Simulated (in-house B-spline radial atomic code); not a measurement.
Orbital energies and mean radii along the 9-electron series, configuration [He] 2s2 2p5. The effective charge is n√(-2ε), a non-relativistic measure. Computed with an all-electron radial atomic-structure program (B-spline basis): non-relativistic Hartree-Fock, average of the configuration, point nuclei.

For ions that NIST doesn't list, the configuration is carried over from the isoelectronic series.

This level leaves out relativity, spin-orbit splitting included, which matters for heavy ions.

```
   ion    Z  energy of 2s (Eh)  mean radius of 2s (bohr)  energy of 1s (Eh)  mean radius of 1s (bohr)  energy of 2p (Eh)  mean radius of 2p (bohr)  effective charge of 2s
 Cm87+   96            -1031.4                  0.064511            -4402.5                  0.015727           -1015.21                  0.054302                  90.836
 Bk88+   97           -1054.24                  0.063825           -4496.81                  0.015564           -1037.87                  0.053718                  91.836
 Cf89+   98           -1077.33                  0.063153           -4592.11                  0.015404           -1060.78                  0.053147                  92.836
 Es90+   99           -1100.66                  0.062495           -4688.42                  0.015248           -1083.95                  0.052588                  93.837
 Fm91+  100           -1124.25                  0.061851           -4785.72                  0.015094           -1107.36                   0.05204                  94.837
 Md92+  101           -1148.09                   0.06122           -4884.03                  0.014944           -1131.02                  0.051504                  95.837
 No93+  102           -1172.18                  0.060602           -4983.33                  0.014796           -1154.93                  0.050979                  96.837
 Lr94+  103           -1196.52                  0.059996           -5083.64                  0.014652            -1179.1                  0.050464                  97.838
 Rf95+  104           -1221.11                  0.059402           -5184.95                   0.01451           -1203.51                   0.04996                  98.838
 Db96+  105           -1245.95                  0.058819           -5287.25                  0.014371           -1228.17                  0.049465                  99.838
 Sg97+  106           -1271.04                  0.058248           -5390.56                  0.014235           -1253.09                  0.048981                  100.84
 Bh98+  107           -1296.38                  0.057688           -5494.86                  0.014101           -1278.25                  0.048506                  101.84
 Hs99+  108           -1321.97                  0.057139           -5600.17                   0.01397           -1303.66                  0.048039                  102.84
Mt100+  109           -1347.81                    0.0566           -5706.47                  0.013841           -1329.33                  0.047582                  103.84
Ds101+  110            -1373.9                  0.056071           -5813.78                  0.013714           -1355.24                  0.047133                  104.84
Rg102+  111           -1400.24                  0.055552           -5922.08                   0.01359            -1381.4                  0.046693                  105.84
Cn103+  112           -1426.83                  0.055042           -6031.39                  0.013468           -1407.81                  0.046261                  106.84
Fl105+  114           -1480.76                   0.05405              -6253                   0.01323           -1461.39                   0.04542                  108.84
Mc106+  115            -1508.1                  0.053568           -6365.31                  0.013115           -1488.55                  0.045011                  109.84
Lv107+  116           -1535.68                  0.053094           -6478.61                  0.013001           -1515.97                   0.04461                  110.84
Ts108+  117           -1563.52                  0.052628           -6592.92                  0.012889           -1543.63                  0.044215                  111.84
Og109+  118           -1591.61                   0.05217           -6708.22                   0.01278           -1571.54                  0.043828                  112.84
```

Question: How does the screening of 2s change?

Answer: Z less the effective charge goes from 5.16 at Z = 96 to 5.16 at Z = 118.

Run times: 22 timed runs behind this took 0.02 to 0.09 s of wall time each (median 0.04 s), on one thread (processor not recorded).
